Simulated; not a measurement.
Results of a calculation; reference values are marked as such.
Hs+, configuration [Rn] 5f14 6d5 7s2. Level of theory: non-relativistic Kohn-Sham, PBEsol, spin-polarised, spherical densities, point nucleus; open shells are filled with parallel spins first (spin-orbit coupling, left out, can overturn this in heavy ions); relativity is left out, which matters for an element this heavy (a radial shooting solver on a logarithmic mesh with Libxc functionals).

Unscreened Slater integrals over Kohn-Sham orbitals (eV). They are taken over the spin-up orbitals.

F0(7s,7s): 7.7448
F0(7s,6d): 9.1657
G2(7s,6d): 1.7948
F0(7s,6p): 9.5459
G1(7s,6p): 0.64679
F0(7s,5f): 10.025
G3(7s,5f): 0.32468
F0(6d,6d): 13.367
F2(6d,6d): 7.1471
F4(6d,6d): 4.7916
F0(6d,6p): 15.005
F2(6d,6p): 7.6888
G1(6d,6p): 9.2202
G3(6d,6p): 5.7857
F0(6d,5f): 16.770
F2(6d,5f): 4.7959
F4(6d,5f): 2.3410
G1(6d,5f): 1.5496
G3(6d,5f): 1.4160
G5(6d,5f): 1.1475
F0(6p,6p): 17.611
F2(6p,6p): 9.6948
F0(6p,5f): 21.058
F2(6p,5f): 7.7602
G2(6p,5f): 3.1652
G4(6p,5f): 2.6088
F0(5f,5f): 32.153
F2(5f,5f): 16.386
F4(5f,5f): 10.912
F6(5f,5f): 8.1040

Derived for the open shells (J is the average intra-shell exchange parameter used in DFT+U). 6d: Racah B = F2/49 - 5 F4/441 = 0.09153 eV, C = 35 F4/441 = 0.3803 eV, C/B = 4.15, F4/F2 = 0.670, J = (F2 + F4)/14 = 0.8528 eV.

Time and hardware: the calculation behind this took 0.27 s on one thread (processor not recorded).
